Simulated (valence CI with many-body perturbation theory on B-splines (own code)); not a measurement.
**Bh¹⁰²⁺: E2, E3, M1, M2 decay**

Method: valence CI with perturbative core correlation (CI+MBPT): three valence electrons over a frozen Dirac-Fock core [He], a basis of 11 s, 11 p, 10 d, 8 f, 5 g, 2 h functions for each j, with the one-electron correlation potential Σ1, the two-electron term Σ2, the three-electron term Σ3, Breit, model QED; selected CI, second order for the rest, scaled by the run's own slope (own B-spline code, finite nucleus).

No measured spectrum was set against this ion. As an estimate, large intervals hold to a few tenths of a per cent, small ones and those within an open d or f shell to about a per cent.

Lines 1 to 50 of 117 in falling wavelength, among levels below 340860 × 10³ cm⁻¹, chosen from the decays that carry over 1 % of a level's rate. Wavelengths and rates use the calculated energies. Electric multipoles are in the length gauge, E1 and E2 with the static RPA response of the core. S is in atomic units (e²a₀⁴ for E2 and M2, e²a₀⁶ for E3), for M1 in squared Bohr magnetons. Weak lines are less certain than strong ones. Lines between different terms over intervals too small for the method are left out, as are lines whose strength nearly cancels. The highest levels of a list are the least certain.

Levels are named by their leading jj configuration (3d3/2^4 stands for four electrons in 3d with j = 3/2), which in mixed levels can hold well under half, so a name can repeat and another be missing. Letters in brackets count levels of one name in rising energy.

| λ vac (Å) | Upper | Lower | Type | A (s⁻¹) | S (a.u.) |
| --- | --- | --- | --- | --- | --- |
| 1.423 | (2s 2p1/2 2p3/2) J=3/2 [a] | (2s 2p1/2^2) J=1/2 | M1 | 3.13e+12 | 1.34e+00 |
| 1.417 | (2s 2p1/2 2p3/2) J=5/2 | (2s 2p1/2^2) J=1/2 | E2 | 1.02e+11 | 3.13e-06 |
| 1.398 | (2s 2p3/2 3p3/2) J=7/2 | (2s 2p1/2 3p3/2) J=5/2 | M1 | 2.78e+12 | 2.26e+00 |
| 1.398 | (2s 2p3/2^2) J=5/2 | (2s 2p1/2 2p3/2) J=5/2 | M1 | 2.58e+12 | 1.57e+00 |
| 1.397 | (2s 2p3/2 3d5/2) J=9/2 | (2s 2p1/2 3d5/2) J=7/2 | M1 | 2.79e+12 | 2.82e+00 |
| 1.396 | (2s^2 2p3/2) J=3/2 | (2s^2 2p1/2) J=1/2 | M1 | 2.71e+12 | 1.09e+00 |
| 1.396 | (2s^2 2p3/2) J=3/2 | (2s^2 2p1/2) J=1/2 | E2 | 1.33e+11 | 2.52e-06 |
| 1.392 | (2s 2p3/2^2) J=5/2 | (2s 2p1/2 2p3/2) J=3/2 [a] | M1 | 1.99e+12 | 1.19e+00 |
| 1.338 | (2s 2p1/2 2p3/2) J=5/2 | (2s^2 2p1/2) J=1/2 | M2 | 2.45e+10 | 5.64e-07 |
| 1.181 | (2s 2p1/2 5g9/2) J=7/2 | (2s 2p1/2 3d5/2) J=3/2 | E2 | 1.07e+13 | 1.75e-04 |
| 1.180 | (2p1/2^2 5g9/2) J=9/2 | (2p1/2^2 3d5/2) J=5/2 | E2 | 1.31e+13 | 2.67e-04 |
| 1.180 | (2s 2p1/2 5g9/2) J=9/2 [b] | (2s 2p1/2 3d5/2) J=5/2 [b] | E2 | 1.07e+13 | 2.18e-04 |
| 1.179 | (2s 2p1/2 5g9/2) J=9/2 [a] | (2s 2p1/2 3d5/2) J=5/2 [a] | E2 | 1.23e+13 | 2.49e-04 |
| 1.178 | (2s^2 5g9/2) J=9/2 | (2s^2 3d5/2) J=5/2 | E2 | 1.31e+13 | 2.65e-04 |
| 1.178 | (2s 2p1/2 5g9/2) J=11/2 | (2s 2p1/2 3d5/2) J=7/2 | E2 | 1.31e+13 | 3.17e-04 |
| 1.123 | (2s 2p1/2 5g7/2) J=5/2 | (2s 2p1/2 3d3/2) J=1/2 | E2 | 8.21e+12 | 7.86e-05 |
| 1.122 | (2s 2p1/2 5g7/2) J=7/2 [b] | (2s 2p1/2 3d3/2) J=3/2 [b] | E2 | 8.69e+12 | 1.11e-04 |
| 1.122 | (2p1/2^2 5g7/2) J=7/2 | (2p1/2^2 3d3/2) J=3/2 | E2 | 1.23e+13 | 1.57e-04 |
| 1.121 | (2s 2p1/2 5g7/2) J=7/2 [a] | (2s 2p1/2 3d3/2) J=3/2 [a] | E2 | 1.14e+13 | 1.44e-04 |
| 1.121 | (2s^2 5g7/2) J=7/2 | (2s^2 3d3/2) J=3/2 | E2 | 1.23e+13 | 1.55e-04 |
| 1.120 | (2s 2p1/2 5g7/2) J=9/2 | (2s 2p1/2 3d3/2) J=5/2 | E2 | 1.23e+13 | 1.93e-04 |
| 0.6766 | (2s 2p1/2 3p1/2) J=1/2 [a] | (2s 2p1/2 2p3/2) J=3/2 [a] | E2 | 1.87e+13 | 4.74e-06 |
| 0.6748 | (2s^2 3p1/2) J=1/2 | (2s^2 2p3/2) J=3/2 | E2 | 2.41e+13 | 6.01e-06 |
| 0.6748 | (2s^2 3p1/2) J=1/2 | (2s^2 2p3/2) J=3/2 | M1 | 3.28e+12 | 7.46e-02 |
| 0.5950 | (2s 2p1/2 3p3/2) J=5/2 | (2s 2p1/2 2p3/2) J=3/2 [b] | E2 | 3.74e+12 | 1.50e-06 |
| 0.5945 | (2p1/2^2 3p3/2) J=3/2 | (2p1/2^2 2p3/2) J=3/2 | E2 | 1.39e+13 | 3.69e-06 |
| 0.5912 | (2s 2p3/2 3p3/2) J=7/2 | (2s 2p3/2^2) J=5/2 | E2 | 1.04e+13 | 5.39e-06 |
| 0.5911 | (2s 2p1/2 3p3/2) J=5/2 | (2s 2p1/2 2p3/2) J=5/2 | E2 | 8.12e+12 | 3.14e-06 |
| 0.5910 | (2s 2p1/2 3p3/2) J=3/2 [a] | (2s 2p1/2 2p3/2) J=3/2 [a] | E2 | 1.06e+13 | 2.73e-06 |
| 0.5907 | (2s 2p3/2 3p3/2) J=1/2 [b] | (2s 2p3/2^2) J=3/2 | E2 | 1.83e+13 | 2.35e-06 |
| 0.5904 | (2s^2 3p3/2) J=3/2 | (2s^2 2p3/2) J=3/2 | E2 | 1.46e+13 | 3.74e-06 |
| 0.5900 | (2s 2p1/2 3p3/2) J=5/2 | (2s 2p1/2 2p3/2) J=3/2 [a] | E2 | 1.57e+12 | 6.02e-07 |
| 0.5734 | (2s 2p3/2 3d5/2) J=9/2 | (2s 2p3/2^2) J=5/2 | M2 | 1.77e+12 | 9.79e-07 |
| 0.5734 | (2s 2p3/2 3d5/2) J=9/2 | (2s 2p3/2^2) J=5/2 | E3 | 1.17e+11 | 7.57e-08 |
| 0.4357 | (2s 2p1/2 4p3/2) J=5/2 | (2s 2p1/2 2p3/2) J=5/2 | E2 | 3.28e+12 | 2.76e-07 |
| 0.4353 | (2s^2 4p3/2) J=3/2 | (2s^2 2p3/2) J=3/2 | E2 | 5.89e+12 | 3.29e-07 |
| 0.4324 | (2s 2p1/2 4f7/2) J=7/2 [a] | (2s 2p1/2 2p3/2) J=3/2 [b] | E2 | 1.64e+13 | 1.77e-06 |
| 0.4319 | (2s 2p1/2 4f7/2) J=5/2 | (2s 2p1/2 2p3/2) J=1/2 | E2 | 4.24e+13 | 3.42e-06 |
| 0.4318 | (2p1/2^2 4f7/2) J=7/2 | (2p1/2^2 2p3/2) J=3/2 | E2 | 6.46e+13 | 6.93e-06 |
| 0.4318 | (2s 2p1/2 4f7/2) J=7/2 [b] | (2s 2p1/2 2p3/2) J=3/2 [b] | E2 | 3.63e+13 | 3.89e-06 |
| 0.4298 | (2s 2p1/2 4f7/2) J=7/2 [a] | (2s 2p1/2 2p3/2) J=3/2 [a] | E2 | 4.90e+13 | 5.14e-06 |
| 0.4298 | (2s 2p1/2 4f7/2) J=9/2 | (2s 2p1/2 2p3/2) J=5/2 | E2 | 6.64e+13 | 8.69e-06 |
| 0.4292 | (2s^2 4f7/2) J=7/2 | (2s^2 2p3/2) J=3/2 | E2 | 6.60e+13 | 6.87e-06 |
| 0.4175 | (2s 2p1/2 3p3/2) J=3/2 [a] | (2s 2p1/2^2) J=1/2 | E2 | 6.88e+12 | 3.12e-07 |
| 0.4171 | (2s 2p1/2 3p3/2) J=5/2 | (2s 2p1/2^2) J=1/2 | E2 | 1.43e+13 | 9.67e-07 |
| 0.4155 | (2s 2p3/2 3p3/2) J=7/2 | (2s 2p1/2 2p3/2) J=5/2 | E2 | 6.83e+12 | 6.04e-07 |
| 0.4155 | (2s 2p3/2 3p3/2) J=7/2 | (2s 2p1/2 2p3/2) J=5/2 | M1 | 2.13e+12 | 4.54e-02 |
| 0.4152 | (2s 2p3/2 3p3/2) J=3/2 [a] | (2s 2p1/2 2p3/2) J=5/2 | E2 | 1.38e+13 | 6.08e-07 |
| 0.4149 | (2s 2p3/2 3p3/2) J=7/2 | (2s 2p1/2 2p3/2) J=3/2 [a] | E2 | 1.14e+13 | 1.00e-06 |
| 0.4149 | (2s^2 3p3/2) J=3/2 | (2s^2 2p1/2) J=1/2 | E2 | 1.87e+13 | 8.22e-07 |

The calculation behind this took 99 s of wall time on one thread of Arm Neoverse V1. The host was shared, so the time is rough.
